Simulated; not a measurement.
Kr2+, 34 electrons, occupied as [Ar] 3d10 4s2 4p4.

All-electron calculation, scalar-relativistic Kohn-Sham, r2SCAN, spin-polarised, spherical densities, finite nucleus; open shells are filled with parallel spins first; meta-GGA in the generalised Kohn-Sham scheme; Fermi nuclear charge, rms radius 4.1884 fm. Program: a radial shooting solver on a logarithmic mesh with Libxc functionals.

Energy parts (eV):
| part | energy |
|---|---|
| total | -75900.584 |
| kinetic | 77641.144 |
| electron-nucleus | -182227.077 |
| Hartree | 31301.309 |
| exchange-correlation | -2615.960 |

Orbitals (lengths in bohr, moments of r in powers of bohr):
orbital,occ.,eigenvalue (eV),<1/r>
1s up,1,-14220.52,36.76
1s down,1,-14220.26,36.76
2s up,1,-1904.757,8.181
2s down,1,-1904.704,8.180
2p up,3,-1684.971,7.985
2p down,3,-1684.771,7.984
3s up,1,-296.0566,2.707
3s down,1,-295.8324,2.706
3p up,3,-225.2204,2.550
3p down,3,-224.9471,2.549
3d up,5,-108.4642,2.271
3d down,5,-108.1037,2.275
4s up,1,-48.1622,0.8811
4s down,1,-45.4395,0.8810
4p up,3,-32.4594,0.7594
4p down,1,-29.8459,0.7536
4d up,0,-11.8464,0.5063
4d down,0,-10.1065,0.4605

The highest occupied level is 4p down at -29.846 eV. For comparison, the ionisation energy in NIST's Atomic Spectra Database is 35.84 eV (measured). In exact Kohn-Sham theory the highest level is minus the ionisation energy, but local and semilocal functionals leave it too shallow, through self-interaction and a potential that decays too fast; potentials with the right tail come closer. The electron density at the nucleus is 5.011e+04 e/bohr^3 (large components only).

Timing: the run behind this took 0.24 s on one thread (processor not recorded).
